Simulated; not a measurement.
Values are calculated unless marked as measured or tabulated.
Th, 90 electrons, occupied as [Rn] 6d2 7s0.5 7p1.5 (fractional occupations, a model configuration). Level of theory: Dirac Kohn-Sham, BLYP, spin-unpolarised, spherical densities, point nucleus; open shells fill j = l - 1/2 first (a radial shooting solver on a logarithmic mesh with Libxc functionals).

Normalised radial functions P(r) = r R(r) (large component), r in bohr:

r           6p3/2    6d3/2
0.000662   0.0005   0.0000
0.000919   0.0009   0.0000
0.001286   0.0017   0.0000
0.0018     0.0032   0.0001
0.002498   0.0058   0.0001
0.003496   0.0104   0.0003
0.004853   0.0181   0.0006
0.006791   0.0312   0.0014
0.009427   0.0512   0.0030
0.01319    0.0804   0.0065
0.01846    0.1164   0.0140
0.02562    0.1478   0.0281
0.03586    0.1516   0.0531
0.04978    0.0947   0.0886
0.06965   -0.0395   0.1249
0.09747   -0.1858   0.1284
0.1353    -0.1881   0.0582
0.1893     0.0458  -0.0857
0.2628     0.2899  -0.1873
0.3678     0.1568  -0.0988
0.5147    -0.2995   0.1560
0.7145    -0.4243   0.3001
0.9998     0.1002   0.1140
1.388      0.7134  -0.2830
1.942      0.8209  -0.5917
2.696      0.4944  -0.6209
3.773      0.1661  -0.4444
5.279      0.0292  -0.2261
7.329      0.0024  -0.0797
10.26      0.0001  -0.0165
14.24      0.0000  -0.0018
19.92      0.0000  -0.0001

6p3/2: eigenvalue -22.232 eV, 4 radial nodes at r = 0.0640, 0.180, 0.416, 0.953 bohr, <r> = 1.94 bohr, 90 % of the charge inside 2.80 bohr. 6d3/2: eigenvalue -4.166 eV, 3 radial nodes at r = 0.157, 0.424, 1.11 bohr, <r> = 2.98 bohr, 90 % of the charge inside 4.59 bohr.

Time and hardware: the run behind this took 0.18 s of wall time on one thread (processor not recorded).
